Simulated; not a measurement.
Charge is removed step by step from the 7p (averaged over the sub-levels emptied) level of Lv, starting from [Rn] 5f14 6d10 7s2 7p4. Calculated with a radial shooting solver on a logarithmic mesh with Libxc functionals: Dirac Kohn-Sham, BLYP, spin-unpolarised, spherical densities, finite nucleus; open shells are shared between the two j in proportion to 2j + 1; Fermi nuclear charge, rms radius 6.12 fm (estimated from 0.836 A^(1/3) + 0.57 fm).

removed (e)  E - E(0) (eV)  eigenvalue (eV)  E minus straight line (eV)
0                    0.000           -6.082                       0.000
0.25                 1.721           -7.698                      -0.638
0.5                  3.855           -9.390                      -0.863
0.75                 6.422          -11.151                      -0.655
1                    9.436          -12.972                       0.000

Removing the whole electron costs 9.436 eV by Delta-SCF, against 6.082 eV from minus the eigenvalue at the starting occupation. Slater's transition state (half an electron removed) gives 9.390 eV. Integrating minus the eigenvalue over the occupation (Janak's theorem) gives 9.436 eV. The mean slope of the eigenvalue, de/dn, is 6.89 eV per electron.

Time and hardware: 5 timed runs behind this took 0.22 to 0.23 s of wall time each (median 0.22 s), on one thread (processor not recorded).
